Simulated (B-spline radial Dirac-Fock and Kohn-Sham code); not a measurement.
## Core-level shifts of actinium with charge state

The computed values come from a B-spline atomic structure program: multi-electron Dirac-Fock with separately optimised hole states, Breit and Lamb-shift corrections added in first order. Each ion is free and in its tabulated ground configuration. Electron correlation is not included.

Reference: Ac³³⁺, [Kr] 4d10 4f10, with M2 (3p1/2) 5762.4 eV, M4 (3d3/2) 4472.4 eV, M5 (3d5/2) 4320.7 eV, N2 (4p1/2) 2148.0 eV, N4 (4d3/2) 1693.9 eV, Kα1 (K-L3) 90896.2 eV, Kβ1 (K-M3) 102872.4 eV, Lα1 (L3-M5) 12672.8 eV. Shifts from it, in eV (a dash: the subshell is empty, belongs to an open shell averaged over j, or its hole state is left out as unreliable):

```csv
ion,configuration,M2 (3p1/2),M4 (3d3/2),M5 (3d5/2),N2 (4p1/2),N4 (4d3/2),Kα1,Kβ1,Lα1
Ac³⁴⁺,[Kr] 4d10 4f9,+74.5,+74.3,+74.2,+63.5,+61.0,-1.60,-1.33,+0.04
Ac³⁵⁺,[Kr] 4d10 4f8,+150.5,+150.0,+149.8,+127.8,+122.9,-3.26,-2.58,+0.18
Ac³⁶⁺,[Kr] 4d10 4f7,+227.8,+227.1,+226.8,+193.0,+185.7,-4.97,-3.74,+0.42
Ac³⁷⁺,[Kr] 4d10 4f6,+306.5,+305.6,+305.2,+259.1,+249.4,-6.73,-4.80,+0.78
Ac³⁸⁺,[Kr] 4d10 4f5,+386.6,+385.4,+384.9,+326.1,+313.9,-8.53,-5.75,+1.26
Ac³⁹⁺,[Kr] 4d10 4f4,+468.1,+466.7,+466.0,+393.9,+379.3,-10.39,-6.58,+1.86
Ac⁴⁰⁺,[Kr] 4d10 4f3,+550.9,+549.3,+548.5,+462.6,+445.6,-12.30,-7.29,+2.59
Ac⁴¹⁺,[Kr] 4d10 4f2,?,?,?,?,?,?,?,?
```

Question: Give the missing shifts for Ac⁴¹⁺.

Answer: M2 (3p1/2) +635.1, M4 (3d3/2) +633.2, M5 (3d5/2) +632.3, N2 (4p1/2) +532.1, N4 (4d3/2) +512.7, Kα1 -14.26, Kβ1 -7.87, Lα1 +3.45 (eV).

Over this range M2 (3p1/2) moves by +635.1 eV and Kα1 by -14.3 eV: a line is a difference of two levels that shift in the same direction.
